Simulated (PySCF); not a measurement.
C₄H₈O₂, singlet, at a GFN2-xTB geometry; TPSS/3-21G run with PySCF.

Starting point, a job that works:

The PySCF input:
```python
from pyscf import gto, scf, dft

mol = gto.Mole()
mol.atom = '''
    C     1.247602    0.545664   -0.003314
    C     0.930822   -0.856959    0.503451
    O    -0.159910   -1.431509   -0.194484
    C    -1.079178   -0.471116   -0.683883
    C    -1.099246    0.782410    0.183746
    O     0.159910    1.431509    0.194484
    H     2.096931    0.966806    0.539985
    H     1.501618    0.498592   -1.072649
    H     1.784703   -1.521487    0.351185
    H     0.705205   -0.813945    1.579306
    H    -0.818025   -0.196019   -1.716519
    H    -2.060881   -0.950849   -0.687076
    H    -1.820753    1.505531   -0.204094
    H    -1.388798    0.511371    1.209863
'''
mol.basis = '3-21g'
mol.charge = 0
mol.spin = 0
mol.verbose = 4
mol.build()

mf = dft.RKS(mol)
mf.xc = 'tpss'
mf.kernel()
```

It converges to -306.00008 Eh.

Edit:
```diff
 mf.xc = 'tpss'
+mf.grids.level = 0
 mf.kernel()
```

**Question.** Predict the outcome of the edited job.

**Answer.** grids.level = 0 is too coarse. The run ends without an error, but with the wrong result: -305.93819 Eh against -306.00008 Eh for the correct input (38.84 kcal/mol). Signs: electrons on the grid 48.003 in place of 48.000.

Edit:
```diff
 mol.atom = '''
-    C     1.247602    0.545664   -0.003314
-    C     0.930822   -0.856959    0.503451
-    O    -0.159910   -1.431509   -0.194484
-    C    -1.079178   -0.471116   -0.683883
-    C    -1.099246    0.782410    0.183746
-    O     0.159910    1.431509    0.194484
-    H     2.096931    0.966806    0.539985
-    H     1.501618    0.498592   -1.072649
-    H     1.784703   -1.521487    0.351185
-    H     0.705205   -0.813945    1.579306
-    H    -0.818025   -0.196019   -1.716519
-    H    -2.060881   -0.950849   -0.687076
-    H    -1.820753    1.505531   -0.204094
-    H    -1.388798    0.511371    1.209863
+C     1.24760208    0.54566382   -0.00331419
+C     0.93082228   -0.85695853    0.50345098
+O    -0.15991025   -1.43150908   -0.19448444
+C    -1.07917808   -0.47111564   -0.68388278
+C    -1.09924628    0.78241036    0.18374599
+O     0.15991025    1.43150908    0.19448444
+H     2.09693148    0.96680557    0.53998539
+H     1.50161800    0.49859197   -1.07264938
+H     1.78470278   -1.52148733    0.35118538
+H     0.70520466   -0.81394478    1.57930603
+H    -0.81802512   -0.19601868   -1.71651940
+H    -2.06088120   -0.95084892
+H    -1.82075306    1.50553068   -0.20409445
+H    -1.38879754    0.51137149    1.20986274
 '''
```

**Question.** What happens when this is run?

**Answer.** The z coordinate of atom 12 was lost. The program stops before any SCF cycle: `ValueError: Coordinates error in H    -2.06088120   -0.95084892`.

Edit:
```diff
 mf = dft.RKS(mol)
-mf.xc = 'tpss'
+mf0 = mf
+mf = mf0.density_fit(auxbasis='def2-universal-jkfit')
+mf0.xc = 'tpss'
 mf.kernel()
```

**Question.** What does the program do after this edit?

**Answer.** xc was set on the first object after density_fit() had made a second one. The run ends without an error, but with the wrong result: -303.43835 Eh against -306.00008 Eh for the correct input (2.56 Eh). Signs: functional in use LDA,VWN in place of tpss.

Edit:
```diff
 mol.atom = '''
-    C     1.247602    0.545664   -0.003314
-    C     0.930822   -0.856959    0.503451
-    O    -0.159910   -1.431509   -0.194484
-    C    -1.079178   -0.471116   -0.683883
-    C    -1.099246    0.782410    0.183746
-    O     0.159910    1.431509    0.194484
-    H     2.096931    0.966806    0.539985
-    H     1.501618    0.498592   -1.072649
-    H     1.784703   -1.521487    0.351185
-    H     0.705205   -0.813945    1.579306
-    H    -0.818025   -0.196019   -1.716519
-    H    -2.060881   -0.950849   -0.687076
-    H    -1.820753    1.505531   -0.204094
-    H    -1.388798    0.511371    1.209863
+C     1.24760208    0.54566382   -0.00331419
+C     0.93082228   -0.85695853    0.50345098
+O    -0.15991025   -1.43150908   -0.19448444
+C    -1.07917808   -0.47111564   -0.68388278
+C    -1.09924628    0.78241036    0.18374599
+O     0.15991025    1.43150908    0.19448444
+H     2.09693148    0.96680557    0.53998539
+H     1.50161800    0.49859197   -1.07264938
+H     1.78470278   -1.52148733    0.35118538
+H     0.70520466   -0.81394478    1.57930603
+H    -0.81802512   -0.19601868   -1.71651940
+H    -1.22643355   -0.54307563   -0.68436181
+H    -1.82075306    1.50553068   -0.20409445
+H    -1.38879754    0.51137149    1.20986274
 '''
```

**Question.** What happens when this is run?

**Answer.** Atom 12 was placed far too close to atom 4. The run ends without an error, but with the wrong result: -296.05819 Eh against -306.00008 Eh for the correct input (9.94 Eh). Signs: nuclear repulsion 284.03 Eh in place of 264.94 Eh.

Edit:
```diff
 mf.xc = 'tpss'
+mf.max_cycle = 2
 mf.kernel()
```

**Question.** What does the program do after this edit?

**Answer.** max_cycle is too small for the SCF. The run doesn't converge: `SCF not converged.`.
